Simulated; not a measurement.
Input (PBE0/def2-TZVP):

Input:
```yaml
crystal:
  periodic: [false, false, false]
  atoms:
    - {symbol: Sn, position_ang: [0.00310420, -0.00192177, 0.34435198]}
    - {symbol: F, position_ang: [0.69626342, 1.27270737, -0.95581460]}
    - {symbol: F, position_ang: [-0.71350896, -1.26203088, -0.95725199]}
basis:
  gaussian:
    orbitals: def2-TZVP
hamiltonian:
  xc: {name: PBE0}
relax: {f_tol: 0.003, max_steps: 100}
```

Output:

```
WARN dft: RAYON_NUM_THREADS=1 ignored (pool sized by the plan → 1); use --threads N
Functional definition: PBE0
integrals: 0.03 GiB planned
773 factors; their error is unknown
mean field: 0.32 GiB planned
mean field evaluation 1: about -11259.7876 eV, gradient 5.7e1 eV
mean field evaluation 2: about -11231.5543 eV, gradient 1.4e2 eV
mean field evaluation 4: about -11264.9581 eV, gradient 2.2e0 eV
mean field evaluation 8: about -11265.0750 eV, gradient 3.8e-2 eV
mean field evaluation 16: about -11265.0750 eV, gradient 1.4e-5 eV
mean field -11265.07501001 eV, -413.9838708758 hartree, gradient 1.4e-5 eV, S^2 0.000000; 0 other end points of the search recorded, 0 dependent functions left out
the calculation of the forces begins
reference -11265.07503548 eV, -413.9838718119 hartree; 20, 20 occupied and 92, 92 virtual orbitals, 773 factors
relax step   1: F+E_penalty+E_count = -11265.07501001 eV  Δ(F+E_penalty+E_count) = +0.000e0 eV  max|allowed force component| = 4.445e-1 eV/Å  Δτ_max = 0.0000 Å  (28 SCF iters, accepted)
these checks for a lower state are left out or cut short: starts, cluster_reference, orbital_swaps, neighbouring_geometries, increment
integrals: 0.03 GiB planned
773 factors; their error is unknown
mean field: 0.32 GiB planned
mean field -11265.08043416 eV, -413.9840702097 hartree, gradient 2.0e-5 eV, S^2 0.000000; 0 other end points of the search recorded, 0 dependent functions left out
the calculation of the forces begins
reference -11265.08045956 eV, -413.9840711429 hartree; 20, 20 occupied and 92, 92 virtual orbitals, 773 factors
relax step   2: F+E_penalty+E_count = -11265.08043416 eV  Δ(F+E_penalty+E_count) = -5.424e-3 eV  max|allowed force component| = 6.163e-2 eV/Å  Δτ_max = 0.0122 Å  (31 SCF iters, accepted)
these checks for a lower state are left out or cut short: starts, cluster_reference, orbital_swaps, neighbouring_geometries, increment
integrals: 0.03 GiB planned
773 factors; their error is unknown
mean field: 0.32 GiB planned
mean field evaluation 32: about -11265.0806 eV, gradient 2.0e-5 eV
mean field -11265.08059467 eV, -413.9840761084 hartree, gradient 2.0e-5 eV, S^2 0.000000; 0 other end points of the search recorded, 0 dependent functions left out
the calculation of the forces begins
reference -11265.08062005 eV, -413.9840770409 hartree; 20, 20 occupied and 92, 92 virtual orbitals, 773 factors
relax step   3: F+E_penalty+E_count = -11265.08059467 eV  Δ(F+E_penalty+E_count) = -1.605e-4 eV  max|allowed force component| = 1.447e-3 eV/Å  Δτ_max = 0.0047 Å  (32 SCF iters, accepted)
integrals: 0.03 GiB planned
773 factors; their error is unknown
mean field: 0.32 GiB planned
mean field -11265.08059467 eV, -413.9840761084 hartree, gradient 2.0e-5 eV, S^2 0.000000; 1 other end points of the search recorded, 0 dependent functions left out
the calculation of the forces begins
reference -11265.08062005 eV, -413.9840770409 hartree; 20, 20 occupied and 92, 92 virtual orbitals, 773 factors
Total energy: -11265.08062005 eV, -413.9840770409 hartree
Atom 0 at     0.003071    -0.001901     0.340717 Å, force    -0.000013     0.000008    -0.001447 eV/Å
Atom 1 at     0.688165     1.258107    -0.954005 Å, force     0.000614     0.001088     0.000724 eV/Å
Atom 2 at    -0.705378    -1.247451    -0.955426 Å, force    -0.000601    -0.001096     0.000723 eV/Å
Dipole moment:     0.006997    -0.004332     0.776175 e Å
```
